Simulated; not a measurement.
Values are calculated unless marked as measured or tabulated.
Gd, 64 electrons, occupied as [Kr] 4d10 4f7 5s2 5p5 5d1 6s2 6p1 (not the ground configuration). Code: a radial shooting solver on a logarithmic mesh with Libxc functionals. Model: Dirac Kohn-Sham, PBE, spin-unpolarised, spherical densities, point nucleus; open shells fill j = l - 1/2 first.

Normalised radial functions P(r) = r R(r) (large component), r in bohr:

r,5p3/2,6s1/2
0.003253,0.0058,0.0354
0.004444,0.0103,0.0426
0.00612,0.0181,0.0495
0.008361,0.0309,0.0540
0.01151,0.0518,0.0535
0.01573,0.0826,0.0443
0.02166,0.1258,0.0220
0.02983,0.1760,-0.0141
0.04075,0.2156,-0.0558
0.05612,0.2129,-0.0852
0.07667,0.1273,-0.0722
0.1056,-0.0586,0.0003
0.1442,-0.2598,0.0946
0.1986,-0.3037,0.1195
0.2714,-0.0513,0.0064
0.3737,0.3533,-0.1561
0.5106,0.4581,-0.1478
0.7031,0.0242,0.0852
0.9606,-0.6065,0.2850
1.323,-0.9300,0.1876
1.807,-0.7640,-0.1719
2.489,-0.3845,-0.5143
3.4,-0.1228,-0.5967
4.682,-0.0212,-0.4227
6.397,-0.0018,-0.1889
8.809,-0.0001,-0.0492
12.03,0.0000,-0.0070
16.57,0.0000,-0.0004

5p3/2: eigenvalue -30.512 eV, 3 radial nodes at r = 0.0967, 0.283, 0.712 bohr, <r> = 1.56 bohr, 90 % of the charge inside 2.28 bohr. 6s1/2: eigenvalue -5.641 eV, 5 radial nodes at r = 0.0266, 0.105, 0.275, 0.637, 1.58 bohr, <r> = 3.66 bohr, 90 % of the charge inside 5.34 bohr.

The calculation behind this took 0.28 s (wall time) on one thread (processor not recorded).
